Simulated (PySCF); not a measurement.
A species of formula C8H15P has this rotational fingerprint, computed with PBE0/pcSseg-1 in PySCF (dipole) on a GFN2-xTB geometry, gas phase:

* Rotational constants: A = 1883, B = 1292, C = 1038 MHz
* Dipole components: |μa| = 1.57 D, |μb| = 2.49 D, |μc| = 0.69 D
* Inertial defect: -172.92 u·Å²
* κ: -0.40

Question: Which structure is it? (One computed conformer of each.)
A. `[CH2:1]=[P:2]1([CH:3]([CH3:4])[CH3:5])[CH2:6][CH:7]=[CH:8][CH2:9]1` with C1–P2–C3–C4 42°, C1–P2–C6–C7 154°, P2–C6–C7–C8 -14°, C7–C8–C9–P2 14°, C1–P2–C9–C8 -137°
B. `[CH2:1]=[CH:2][CH:3]1[CH2:4][CH2:5][P:6]([CH3:7])[CH2:8][CH2:9]1` with C1–C2–C3–C4 119°, C2–C3–C4–C5 -177°, C3–C4–C5–P6 -66°, C4–C5–P6–C7 160°, C5–P6–C8–C9 -60°
C. `[CH2:1]=[CH:2][P:3]1(=[CH2:4])[CH2:5][CH2:6][CH2:7][CH2:8][CH2:9]1` with C1–C2–P3–C4 -93°, C2–P3–C5–C6 -162°, P3–C5–C6–C7 62°, C5–C6–C7–C8 -66°, C6–C7–C8–C9 66°
D. `[CH3:1][CH:2]1[CH2:3][P:4]([CH:5]2[CH2:6][CH2:7][CH2:8]2)[CH2:9]1` with C3–P4–C5–C6 169°, C1–C2–C3–P4 -135°, C2–C3–P4–C5 -85°, P4–C5–C6–C7 100°, C5–C6–C7–C8 13°
E. `[CH3:1][CH2:2][P:3]1[CH2:4][C:5]([CH3:6])=[C:7]([CH3:8])[CH2:9]1` with C1–C2–P3–C4 -83°, C2–P3–C4–C5 -78°, P3–C4–C5–C6 167°, C5–C7–C9–P3 15°, C2–P3–C9–C7 79°
F. `CC(C)(C)P1C=CCC1`

Answer: A. It is C=P1(C(C)C)CC=CC1, an asymmetric top, point group C1. The candidates at the same level (rigid rotor, commonest isotopes):

```csv
SMILES,A (MHz),B (MHz),C (MHz),μa (D),μb (D),μc (D),Δ (u·Å²),point group,rotor
CC1CP(C2CCC2)C1,3618,757.2,722.4,0.40,0.00,1.39,-107.56,Cs,near-prolate asymmetric top
C=CC1CCP(C)CC1,3344,750.5,677.5,0.04,0.00,1.13,-78.59,Cs,near-prolate asymmetric top
C=P1(C(C)C)CC=CC1,1883,1292,1038,1.57,2.49,0.69,-172.92,C1,asymmetric top
C=CP1(=C)CCCCC1,2194,1044,975.8,0.62,1.06,2.53,-196.37,C1,asymmetric top
CCP1CC(C)=C(C)C1,2033,968.1,836.3,1.11,0.40,1.09,-166.28,C1,asymmetric top
CC(C)(C)P1C=CCC1,2268,1087,1025,0.42,0.24,1.49,-194.45,C1,asymmetric top
```

`CC(C)(C)P1C=CCC1` has A 20 % too high; `CC1CP(C2CCC2)C1` has A 92 % too high; `C=CP1(=C)CCCCC1` has B 19 % too low; `C=CC1CCP(C)CC1` has A 78 % too high; `CCP1CC(C)=C(C)C1` has B 25 % too low. No structure here is proved a minimum.

Run times: 6 timed runs behind this (PBE0/pcSseg-1 NMR shielding; inputs of 24 atoms) needed 50 s to 2.7 min of wall time each (median 97 s), on one thread of various Arm Neoverse and Intel Xeon processors (where recorded). Some hosts were shared with other jobs, which can slow a run.
